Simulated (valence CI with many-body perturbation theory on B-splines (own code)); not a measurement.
The numbers below are computed, except where a source is named.
## Md70+: what each term of the Hamiltonian does

Level of theory: valence CI with perturbative core correlation (CI+MBPT): three valence electrons over a frozen Dirac-Fock core [Ar] 3d10, a basis of 11 s, 11 p, 9 d, 7 f, 5 g, 2 h, 1 i functions for each j, with the one-electron correlation potential Σ1, the two-electron term Σ2, the three-electron term Σ3, Breit, model QED; selected CI, second order for the rest (own B-spline code, finite nucleus).

The last digits are not significant, and no measured levels were compared; by estimate large intervals hold to a few tenths of a per cent, small ones and those within an open d or f shell to about a per cent.

Each rung adds one term. CI alone is the Dirac-Coulomb CI over the frozen core; QED comes last and gives the full result, which names the levels. Energies are above (4s^2 4p1/2) J=1/2 on the same rung, in × 10³ cm⁻¹.

Levels are named by their leading jj configuration (3d3/2^4 stands for four electrons in 3d with j = 3/2), which in mixed levels can hold well under half, so a name can repeat and another be missing. Letters in brackets count levels of one name in rising energy.

```tsv
Level	CI alone	Σ1	Σ2	Σ3	Breit	QED	Full
(4s 4p1/2^2) J=1/2	1427.2	-1.93	-0.53	+0.08	+32.39	-34.66	1422.5
(4s^2 4p3/2) J=3/2	4308.6	+5.25	+2.28	+0.03	-45.80	+1.01	4271.3
(4s 4p1/2 4p3/2) J=3/2 [a]	5547.5	+3.30	+6.90	+0.23	-14.10	-33.37	5510.5
(4s 4p1/2 4p3/2) J=5/2	5664.9	+3.32	+3.94	+0.17	-16.36	-33.32	5622.7
(4s 4p1/2 4p3/2) J=3/2 [b]	5811.2	+3.27	-0.76	+0.07	-16.37	-32.36	5765.1
(4s 4p1/2 4p3/2) J=1/2	5835.9	+3.35	-4.26	+0.07	-14.09	-33.44	5787.6
(4s^2 4d3/2) J=3/2	6462.6	+1.94	-6.56	+0.03	-48.64	-10.01	6399.3
(4p1/2^2 4p3/2) J=3/2	7230.6	+1.35	-2.37	+0.18	+15.46	-66.48	7178.7
(4s^2 4d5/2) J=5/2	7283.1	+3.80	-4.44	+0.05	-63.38	-7.15	7212.0
(4s 4p1/2 4d3/2) J=3/2 [a]	7585.8	-0.10	+4.90	+0.29	-17.46	-43.62	7529.8
(4s 4p1/2 4d3/2) J=5/2	7698.4	-0.09	+2.53	+0.21	-19.93	-43.25	7637.8
(4s 4p1/2 4d3/2) J=1/2	7867.7	-0.07	-5.77	+0.08	-17.52	-43.25	7801.1
(4s 4p1/2 4d3/2) J=3/2 [b]	7902.1	+0.01	-6.20	+0.03	-17.49	-43.94	7834.6
(4s 4p1/2 4d5/2) J=5/2 [a]	8536.6	+1.85	+0.25	+0.20	-31.61	-41.36	8465.9
(4s 4p1/2 4d5/2) J=7/2	8629.1	+1.90	-1.76	+0.21	-34.76	-41.08	8553.6
(4s 4p1/2 4d5/2) J=5/2 [b]	8701.7	+1.87	-2.87	0.00	-32.54	-41.40	8626.8
(4s 4p1/2 4d5/2) J=3/2	8721.4	+1.86	-5.12	+0.07	-30.35	-41.87	8646.0
(4p1/2^2 4d3/2) J=3/2	9224.4	-2.01	-1.89	+0.18	+14.48	-77.65	9157.5
(4s^2 4f5/2) J=5/2	9441.2	+3.09	-4.21	-0.23	-70.44	-9.22	9360.2
```

The middle columns are the shifts that each term adds.

How does the ionisation energy move along the ladder, and which term matters most?

CI alone 5692.9, + Σ1 5695.4, + Σ2 5695.6, + Σ3 5695.5, + Breit 5684.6, + QED 5683.8 eV. The largest step is Breit, -10.9 eV. NIST lists 5680 ± 60 eV (theoretical).

Time and hardware: the run behind this took 98 s of wall time on one thread of Arm Neoverse V2. The host was shared with other jobs, which can slow a run.
